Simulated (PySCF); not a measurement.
Members of one series of related molecules.

All values: PBE0/pcSseg-1 (PySCF) at GFN2-xTB geometries, gas phase, one conformer each.

(1) Rank by the highest IAO charge on any atom, highest value first.
A. `CO[C@@H]1[SiH2][Si@H](F)[C@H]1C`
B. `COC1=C([SiH3])[Si@@H](F)[SiH2]1`
C. `O(C1[SiH2][Si@H](F)C=1C)C=O`
D. `COC1=C(C)O[Si@H](F)[SiH2]1`
E. `COC1=C(C)[SiH2][SiH2]1`

(2) Rank by dipole moment, lowest first.
A. `[CH3:1][O:2][C@@H:3]1[SiH2:4][Si@H:5]([F:6])[C@H:7]1[CH3:8]` with C1–O2–C3–Si4 -174°
B. `[CH3:1][O:2][C:3]1=[C:4]([CH3:5])[O:6][Si@H:7]([F:8])[SiH2:9]1` with C1–O2–C3–C4 -165°
C. `[CH3:1][O:2][C:3]1=[C:4]([CH3:5])[Si@@H:6]([F:7])[SiH2:8]1` with C1–O2–C3–C4 -179°
D. `[CH3:1][O:2][C:3]1=[C:4]([SiH3:5])[Si@@H:6]([F:7])[SiH2:8]1` with C1–O2–C3–C4 -177°
E. `[CH3:1][O:2][C:3]1=[C:4]([CH3:5])[SiH2:6][SiH2:7]1` with C1–O2–C3–C4 180°

Results:

(1) D (+1.156 e), B (+0.943 e), A (+0.918 e), C (+0.871 e), E (+0.458 e).

(2) E (1.11 D), A (2.35 D), C (2.52 D), B (2.73 D), D (3.32 D).

All values together:

```tsv
SMILES	change	formula	μ (D)	HOMO (eV)	LUMO (eV)	lowest IAO charge (e)	highest IAO charge (e)	lowest Hirshfeld charge (e)	highest Hirshfeld charge (e)
COC1=C(C)[Si@@H](F)[SiH2]1	parent	C4H9FOSi2	2.52	-6.83	-0.29	-0.541 (F)	+0.924 (Si)	-0.220 (F)	+0.336 (Si)
COC1=C(C)[SiH2][SiH2]1	terminal F group replaced by H	C4H10OSi2	1.11	-6.51	-0.01	-0.427 (C)	+0.458 (Si)	-0.124 (C)	+0.232 (Si)
CO[C@@H]1[SiH2][Si@H](F)[C@H]1C	H2 added to a C-C multiple bond	C4H11FOSi2	2.35	-7.24	-0.89	-0.536 (F)	+0.918 (Si)	-0.216 (F)	+0.353 (Si)
COC1=C([SiH3])[Si@@H](F)[SiH2]1	C replaced by Si	C3H9FOSi3	3.32	-7.24	-0.85	-0.619 (C)	+0.943 (Si)	-0.221 (C)	+0.343 (Si)
CCCOC1=C(C)[Si@H](F)[SiH2]1	H on C replaced by C2H5	C6H13FOSi2	2.76	-6.78	-0.21	-0.542 (F)	+0.922 (Si)	-0.220 (F)	+0.334 (Si)
CC1=C(OC=O)[SiH2][Si@@H]1F	CH2 replaced by C=O	C4H7FO2Si2	2.52	-7.54	-1.11	-0.544 (F)	+0.871 (Si)	-0.223 (F)	+0.323 (Si)
COC1=C(C)O[Si@H](F)[SiH2]1	O inserted into a C-Si bond	C4H9FO2Si2	2.73	-5.98	-0.74	-0.605 (O)	+1.156 (Si)	-0.207 (O/F)	+0.412 (Si)
```

Conformers: `[CH3:1][O:2][C:3]1=[C:4]([CH3:5])[Si@@H:6]([F:7])[SiH2:8]1` with C1–O2–C3–C4 -179°; `[CH3:1][O:2][C:3]1=[C:4]([CH3:5])[SiH2:6][SiH2:7]1` with C1–O2–C3–C4 180°; `[CH3:1][O:2][C@@H:3]1[SiH2:4][Si@H:5]([F:6])[C@H:7]1[CH3:8]` with C1–O2–C3–Si4 -174°; `[CH3:1][O:2][C:3]1=[C:4]([SiH3:5])[Si@@H:6]([F:7])[SiH2:8]1` with C1–O2–C3–C4 -177°; `[CH3:1][CH2:2][CH2:3][O:4][C:5]1=[C:6]([CH3:7])[Si@H:8]([F:9])[SiH2:10]1` with C1–C2–C3–O4 179°, C2–C3–O4–C5 158°, C3–O4–C5–C6 173°; `[CH3:1][C:2]1=[C:3]([O:4][CH:5]=[O:6])[SiH2:7][Si@@H:8]1[F:9]` with C2–C3–O4–C5 180°, C3–O4–C5–O6 0°; `[CH3:1][O:2][C:3]1=[C:4]([CH3:5])[O:6][Si@H:7]([F:8])[SiH2:9]1` with C1–O2–C3–C4 -165°.

Q: Give the shifts from the parent, `COC1=C(C)[Si@@H](F)[SiH2]1`.

A: 
| SMILES | change in μ (D) | change in HOMO (eV) | change in LUMO (eV) |
| --- | --- | --- | --- |
| COC1=C(C)[SiH2][SiH2]1 | -1.41 | +0.32 | +0.28 |
| CO[C@@H]1[SiH2][Si@H](F)[C@H]1C | -0.17 | -0.41 | -0.60 |
| COC1=C([SiH3])[Si@@H](F)[SiH2]1 | +0.80 | -0.41 | -0.56 |
| CCCOC1=C(C)[Si@H](F)[SiH2]1 | +0.24 | +0.05 | +0.08 |
| CC1=C(OC=O)[SiH2][Si@@H]1F | 0.00 | -0.71 | -0.82 |
| COC1=C(C)O[Si@H](F)[SiH2]1 | +0.21 | +0.85 | -0.45 |

Timing: 7 timed runs behind this (PBE0/pcSseg-1 NMR shielding; inputs of 16 to 23 atoms) took 48 s to 1.8 min of wall time each (median 75 s), on one thread of Arm Neoverse N1. The hosts were shared, so the times are rough.
